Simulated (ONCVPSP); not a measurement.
nickel: ONCV pseudisation with LDA (Perdew-Zunger), non-relativistic reference atom.

Input for ONCVPSP 4.0.1:

```
# ATOM AND REFERENCE CONFIGURATION
# atsym  z   nc   nv     iexc    psfile
  Ni 28.00    5    2        3      upf
#
#   n    l    f
    1    0    2.00
    2    0    2.00
    2    1    6.00
    3    0    2.00
    3    1    6.00
    3    2    8.00
    4    0    2.00
#
# PSEUDOPOTENTIAL AND OPTIMIZATION
# lmax
    2
#
#   l,   rc,      ep,       ncon, nbas, qcut
    0    1.70    0.00    4    7    4.00
    1    1.45    0.19    4    7    5.10
    2    1.15    0.00    3    7   12.20
#
# LOCAL POTENTIAL
# lloc, lpopt,  rc(5),   dvloc0
    4    5    0.80   -1.00
#
# VANDERBILT-KLEINMAN-BYLANDER PROJECTORs
# l, nproj, debl
    0    2    2.00
    1    2    0.90
    2    2    1.60
#
# MODEL CORE CHARGE
# icmod, fcfact, rcfact
    3    5.25    1.10
#
# LOG DERIVATIVE ANALYSIS
# epsh1, epsh2, depsh
   -2.00    5.00    0.02
#
# OUTPUT GRID
# rlmax, drl
    6.00    0.01
#
# TEST CONFIGURATIONS
# ncnf
    4
# nvcnf
#   n    l    f
    2
    3    2    8.00
    4    0    1.00
#
    2
    3    2    8.00
    4    0    0.00
#
    2
    3    2    7.00
    4    0    0.00
#
    3
    3    2    8.00
    4    0    0.00
    4    1    2.00
#
```

Command:

```bash
oncvpspnr.x < Ni.dat > Ni.out
```

The program printed (shortened: citation, most of the input echo, consistency checks and plot data are left out):

```
ONCVPSP  (Optimized Norm-Conservinng Vanderbilt PSeudopotential)
scalar-relativistic version 4.0.1

#   n    l    f        energy (Ha)
    1    0    2.00    -2.9787135E+02
    2    0    2.00    -3.5312419E+01
    2    1    6.00    -3.0868435E+01
    3    0    2.00    -3.9504257E+00
    3    1    6.00    -2.5938654E+00
    3    2    8.00    -3.4844898E-01
    4    0    2.00    -2.1102091E-01

Reference configufation results
  iterations    31
  all-electron total energy (Ha)   -1.50556411D+03

Begin loop to  construct optimized pseudo wave functions
and semi-local pseudopoentials for all angular momenta

   Wellstate for l =  0  n =  6
     eigenvalue =   1.7890
     asymptotic potential =   2.2890
     half-point radius =  4.3818

Calculating optimized projector #   1

 for l=   0

    Fraction of norm inside rc  0.133797
    Optimizing pswf for qcut=   4.00 a_B^-1,  ecut=   8.00 Ha

optimize: ERROR ps0norm > uunorm, code will stop
```

oncvpspnr.x prints “scalar-relativistic version” in its banner although the run is non-relativistic.

The run stopped because the continuity conditions at rc already need more norm inside rc than the all-electron wave has, so norm conservation cannot be met.

The run took about 0.32 s on one core of a shared server CPU.
